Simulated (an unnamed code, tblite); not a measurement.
Cost and result up the ladder for Al(OMe)3 (C₃H₉AlO₃) (16 atoms). Total charge 0; singlet. Geometry: PBE0-D4/def2-SVP.

Cartesian coordinates in Å:
```
Al 0.001 -0.001 0.002
O 0.844 -0.301 1.431
C 2.161 -0.291 1.869
H 2.874 0.027 1.086
H 2.468 -1.297 2.209
H 2.281 0.394 2.728
O -1.677 -0.156 -0.037
C -2.704 -0.490 0.835
H -2.344 -0.733 1.853
H -3.264 -1.367 0.462
H -3.425 0.342 0.927
O 0.837 0.456 -1.388
C 0.542 0.782 -2.705
H 1.077 0.112 -3.402
H 0.864 1.814 -2.934
H -0.537 0.711 -2.936
```

The unnamed code on 2 threads of AMD EPYC 7R13 on a shared host and a share (18 GiB) of an NVIDIA H100 80GB HBM3; xTB runs through tblite. Times are rough, summed over both states, and most runs start from the orbitals of an earlier one. B2PLYP/def2-TZVP serves as the yardstick here, not as an exact answer. Differences are given only for rows in sets of like size (and for xTB, whose basis is part of the method), since another set adds its own error. The other state is a doublet.

The xTB rows come from tblite. Correlated methods freeze 11 core orbitals. The rows differ in basis, and correlated rows in double-zeta sets carry the largest basis error. In CCSD on the charge 1 doublet the largest single amplitude is 0.31, so its Hartree–Fock determinant may place the open shell otherwise than the density functionals do.

Run but left out: PBE-D4/def2-TZVP (charge +1 doublet: an occupied level 0.16 eV above an empty one).

Correlated methods converge slowly with the basis, most of all in double-zeta sets.

Raw xTB energies of ions are shifted by several eV.

```json
{"level": "GFN2-xTB", "functions": "42", "wall time": "–", "vertical IE (eV)": "13.78", "difference from B2PLYP/def2-TZVP (eV)": "3.66"}
{"level": "GFN1-xTB", "functions": "51", "wall time": "–", "vertical IE (eV)": "14.53", "difference from B2PLYP/def2-TZVP (eV)": "4.40"}
{"level": "CCSD(T)/def2-SVP", "functions": "147", "wall time": "6.1 s", "vertical IE (eV)": "10.18", "difference from B2PLYP/def2-TZVP (eV)": "–"}
{"level": "PBE0-D4/def2-TZVP", "functions": "277", "wall time": "7.7 s", "vertical IE (eV)": "9.70", "difference from B2PLYP/def2-TZVP (eV)": "-0.42"}
{"level": "B2PLYP/def2-TZVP (with forces)", "functions": "277", "wall time": "14 s", "vertical IE (eV)": "10.12", "difference from B2PLYP/def2-TZVP (eV)": "0.00"}
```
